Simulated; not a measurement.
Se0.75+, 33.25 electrons, occupied as [Ar] 3d10 4s2 4p(up 3, down 0.25) (fractional occupations, a model configuration). Method: scalar-relativistic Kohn-Sham, SCAN, spin-polarised, spherical densities, finite nucleus; meta-GGA in the generalised Kohn-Sham scheme; Fermi nuclear charge, rms radius 4.14 fm; computed with a radial shooting solver on a logarithmic mesh with Libxc functionals.

Normalised radial functions P(r) = r R(r), r in bohr:

```
   r/bohr * 3d up, o 3d down, + 4p down (the largest magnitude, 1.25, reaches the edge; | marks zero, & curves that meet)
 0.003797                             &
  0.00571                             &
 0.008586                             &
  0.01281                             &
  0.01926                             &+
  0.02897                             &+
  0.04321                             |&+
  0.06498                             | & +
  0.09772                             |   &
   0.1458                             |  +     &
   0.2192                            +|                &
   0.3297                       +     |                        &
   0.4918                      +      |                          &
   0.7396                             +                    &
    1.112                             |          +&
    1.659                             |   &           +
    2.495                             |&           +
    3.752                             &     +
    5.598                             & +
```

3d up: eigenvalue -61.783 eV, 0 radial nodes, <r> = 0.632 bohr, 90 % of the charge inside 1.05 bohr. 3d down: eigenvalue -61.414 eV, 0 radial nodes, <r> = 0.628 bohr, 90 % of the charge inside 1.04 bohr. 4p down: eigenvalue -11.220 eV, 2 radial nodes at r = 0.208, 0.736 bohr, <r> = 2.16 bohr, 90 % of the charge inside 3.32 bohr.

The run behind this needed 0.6 s of wall time on one thread (processor not recorded).
